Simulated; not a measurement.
Reactions of CH6BNS (`BNCS`).

Gas-phase electronic energies from the program, PBE0-D4/def2-TZVP geometries. CCSD(T)/CBS is the MP2 limit (def2-TZVPP, def2-QZVPP) plus CCSD(T) − MP2 in def2-TZVPP, frozen cores. This one scheme is used for every species. Functionals use def2-TZVPP. Elements past krypton have def2 core potentials. For Te outer-core shells are correlated without core-valence functions, which leaves a few kJ/mol of doubt a bond. Each species was taken in one conformer, which may not be the lowest.

```tsv
reaction	ωB97X-V (kcal/mol)	CCSD(T)/CBS(def2) (kcal/mol)
`BNCS` + `BO` → `BOB` + `NCS`	11.8	11.9
`BNCS` + `CNCN` → `BN(C)CN` + `NCS`	0.8	0.2
`BNCS` + H₂Te → `BNC[TeH]` + H₂S	-2.0	-4.4
`BNCS` + CH₃OH → `BNCOC` + H₂S	-0.2	1.3
`BNCS` + `F[SiH2]N[SiH3]` → `BN([SiH3])[SiH2]F` + `NCS`	9.8	9.3
`BNCS` + `C1N[SiH2]1` → `SC[SiH]1CN1` + `BN`	-16.3	-17.2
`BNCS` + `[SiH3]OC1CO1` → `BOC1CO1` + `[SiH3]NCS`	14.6	14.9
```

Largest T1 diagnostic: 0.014, for `BO`.

Wall times of runs on species here: CCSD(T)/def2-TZVPP single point (19 runs), 0.3 s to 8.4 min each. They ran on 2 to 4 threads of various AMD EPYC, Arm Neoverse and Intel Xeon processors (where recorded), plus one NVIDIA H100 GPU for one of the runs. Some shared hosts and GPUs; development build.
